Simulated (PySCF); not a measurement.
PySCF input for Ga(F)2(Cl)(OH2) (ClF2GaH2O), SMILES O.[F][Ga]([F])[Cl] (of its parts, which are bonded in the computed structure), neutral, multiplicity 1, r2SCAN-D4/def2-SVP. The structure is a stationary point at r2SCAN-D4/def2-SVP. The structure was generated by enumeration; whether it is a known compound was not checked.

```python
import numpy as np
from pyscf import gto, scf, dft, df
from pyscf.hessian import thermo

mol = gto.M(
    atom='''
    Ga    0.11876665    0.19851605    0.00000000
    F     0.89976213    0.72409322   -1.48428876
    F     0.89976213    0.72409320    1.48428877
    Cl   -1.96097755   -0.23632893   -0.00000000
    O     1.23016658   -1.53452763   -0.00000001
    H     1.80890068   -1.44693125    0.77805466
    H     1.80890067   -1.44693124   -0.77805470
    ''',
    basis='def2-SVP',
    charge=0,
    spin=0,
    max_memory=1600,
    verbose=3,
)
mf = dft.RKS(mol, xc='r2scan').density_fit(auxbasis='def2-universal-jkfit')
mf.disp = 'd4'
mf.grids.level = 4
mf.conv_tol = 1e-11
mf.max_cycle = 100
mf.kernel()

# [left out here: the lines that compute and print the analytic Hessian (its translational invariance restored by hand, since the grid's response is missing), thermochemistry and intensities]
```

Output:

```
converged SCF energy = -2660.57883708863

WARN: MGGA Hessian is sensitive to dft grids. grids.level 4 may not be dense enough.


WARN: DFTD4 does not support analytical Hessian, using finite difference.


WARN: Mole.unit (angstrom) is changed to Bohr

Mode                                 0                   1                   2
Irrep
Freq [cm^-1]                      103.8105            110.4487            141.0545
Reduced mass [au]                   4.9743              6.7197             11.0229
Force const [Dyne/A]                0.0316              0.0483              0.1292
Char temp [K]                     149.3602            158.9111            202.9461
Normal mode                   x     y     z       x     y     z       x     y     z
       0  Ga                -0.00 -0.00 -0.03   -0.01 -0.04  0.00   -0.00  0.00  0.05
       1   F                -0.05  0.09 -0.01   -0.02 -0.04 -0.01   -0.11 -0.02 -0.01
       2   F                 0.05 -0.09 -0.01   -0.02 -0.04  0.01    0.11  0.02 -0.01
       3  Cl                -0.00  0.00  0.01   -0.03  0.07 -0.00   -0.00 -0.00 -0.09
       4   O                 0.00  0.00  0.15    0.16  0.07 -0.00   -0.00 -0.00  0.01
       5   H                -0.08  0.20  0.18    0.14  0.18  0.00    0.13  0.06 -0.09
       6   H                 0.08 -0.20  0.18    0.14  0.18 -0.00   -0.13 -0.06 -0.09
Mode                                 3                   4                   5
Irrep
Freq [cm^-1]                      183.4231            202.2491            258.9161
Reduced mass [au]                  13.3302             13.6470              1.0876
Force const [Dyne/A]                0.2642              0.3289              0.0430
Char temp [K]                     263.9051            290.9914            372.5226
Normal mode                   x     y     z       x     y     z       x     y     z
       0  Ga                -0.04 -0.02 -0.00    0.02 -0.06  0.00   -0.00  0.00  0.01
       1   F                 0.11  0.03  0.09   -0.04  0.11  0.03   -0.04 -0.00 -0.01
       2   F                 0.11  0.03 -0.09   -0.04  0.11 -0.03    0.04  0.00 -0.01
       3  Cl                -0.04 -0.01  0.00    0.00  0.04 -0.00   -0.00 -0.00 -0.01
       4   O                 0.01  0.01 -0.00    0.01 -0.06  0.00    0.00  0.00 -0.03
       5   H                 0.01  0.12 -0.01    0.01 -0.13  0.00   -0.44 -0.39  0.34
       6   H                 0.01  0.12  0.01    0.01 -0.13 -0.00    0.44  0.39  0.34
Mode                                 6                   7                   8
Irrep
Freq [cm^-1]                      366.4008            430.3884            581.0513
Reduced mass [au]                   7.2583             23.4435              1.3617
Force const [Dyne/A]                0.5741              2.5586              0.2709
Char temp [K]                     527.1692            619.2331            836.0034
Normal mode                   x     y     z       x     y     z       x     y     z
       0  Ga                 0.02 -0.05  0.00   -0.06 -0.00  0.00    0.01 -0.00  0.00
       1   F                 0.00 -0.00 -0.00   -0.02 -0.01  0.03    0.00  0.02 -0.04
       2   F                 0.00 -0.00  0.00   -0.02 -0.01 -0.03    0.00  0.02  0.04
       3  Cl                 0.03  0.00 -0.00    0.13  0.03 -0.00   -0.01 -0.00 -0.00
       4   O                -0.12  0.17 -0.00    0.01 -0.04 -0.00   -0.03 -0.10 -0.00
       5   H                -0.13  0.17  0.01   -0.00  0.09 -0.01   -0.07  0.59 -0.03
       6   H                -0.13  0.17 -0.01   -0.00  0.09  0.01   -0.07  0.59  0.03
Mode                                 9                  10                  11
Irrep
Freq [cm^-1]                      658.7219            683.2287            731.4626
Reduced mass [au]                   1.4388             12.3816              4.8551
Force const [Dyne/A]                0.3678              3.4053              1.5305
Char temp [K]                     947.7542            983.0139           1052.4118
Normal mode                   x     y     z       x     y     z       x     y     z
       0  Ga                -0.00 -0.00  0.01   -0.04 -0.02 -0.00   -0.00 -0.00  0.06
       1   F                 0.02  0.04 -0.06    0.06  0.04 -0.12    0.05  0.03 -0.10
       2   F                -0.02 -0.04 -0.06    0.06  0.04  0.12   -0.05 -0.03 -0.10
       3  Cl                 0.00  0.00  0.00    0.01  0.00 -0.00    0.00  0.00 -0.00
       4   O                -0.00 -0.00  0.08    0.01  0.00 -0.00    0.00  0.00 -0.03
       5   H                 0.30 -0.49 -0.10    0.02 -0.13  0.01   -0.16  0.24  0.06
       6   H                -0.30  0.49 -0.10    0.02 -0.13 -0.01    0.16 -0.24  0.06
Mode                                12                  13                  14
Irrep
Freq [cm^-1]                     1605.1666           3718.3705           3813.6978
Reduced mass [au]                   1.0796              1.0453              1.0826
Force const [Dyne/A]                1.6389              8.5149              9.2772
Char temp [K]                    2309.4774           5349.9073           5487.0620
Normal mode                   x     y     z       x     y     z       x     y     z
       0  Ga                 0.00  0.00 -0.00   -0.00  0.00 -0.00   -0.00  0.00  0.00
       1   F                -0.00  0.00  0.00   -0.00 -0.00  0.00    0.00 -0.00 -0.00
       2   F                -0.00  0.00 -0.00   -0.00 -0.00 -0.00   -0.00  0.00 -0.00
       3  Cl                 0.00 -0.00 -0.00    0.00 -0.00  0.00    0.00 -0.00 -0.00
       4   O                 0.07 -0.00  0.00   -0.05 -0.01  0.00   -0.00 -0.00 -0.07
       5   H                -0.54 -0.02  0.42    0.39  0.05  0.57    0.41  0.05  0.54
       6   H                -0.54 -0.02 -0.42    0.39  0.05 -0.57   -0.41 -0.05  0.54
temperature 298.1500 [K]
pressure 101325.00 [Pa]
Rotational constants [GHz] 3.34983 1.90606 1.77863
Symmetry number 1
Zero-point energy (ZPE) 0.03096 [Eh]   81276.625 [J/mol]
                           tot       elec      trans        rot        vib
Entropy [J/mol/K]       367.300      0.000    172.134    116.061     79.105
Cv [J/mol/K]             99.659      0.000     12.472     12.472     74.716
Cp [J/mol/K]            107.973      0.000     20.786     12.472     74.716
Internal energy [J/mol]                      3718.434   3718.434  94059.071
Internal energy [Eh]   -2660.54018  -2660.57884
Enthalpy [J/mol]                             6197.391   3718.434  94059.071
Enthalpy [Eh]          -2660.53924
Gibbs free energy [J/mol]                  -45124.310 -30885.151  70473.979
Gibbs free energy [Eh] -2660.58095
static polarisability / bohr^3: [[42.661  0.541 -0.   ]
 [ 0.544 27.916  0.   ]
 [-0.     0.    30.367]]
largest difference of analytic and finite-field dipole derivatives / e: 0.0009262412442792023
mode   freq/cm-1   IR/(km/mol)   Raman/(A^4/amu)   depolarisation
   1      103.81         0.068             0.070            0.750
   2      110.45         6.433             0.762            0.725
   3      141.05         1.036             1.492            0.750
   4      183.42        39.949             1.162            0.670
   5      202.25        84.391             0.384            0.721
   6      258.92        78.349             1.220            0.750
   7      366.40        13.405             1.307            0.058
   8      430.39        57.066             4.634            0.206
   9      581.05       252.703             2.440            0.074
  10      658.72         1.066             2.372            0.750
  11      683.23        88.134             4.298            0.038
  12      731.46        86.587             0.989            0.750
  13     1605.17        84.802             4.292            0.693
  14     3718.37        90.118            65.749            0.077
  15     3813.70       184.041            25.334            0.750
max |gradient| / (hartree/bohr): 0.00036145481418505915
APT charges: [ 1.7458 -0.6488 -0.6488 -0.5015 -0.633   0.3411  0.3411]
```

Self-consistency was reached.
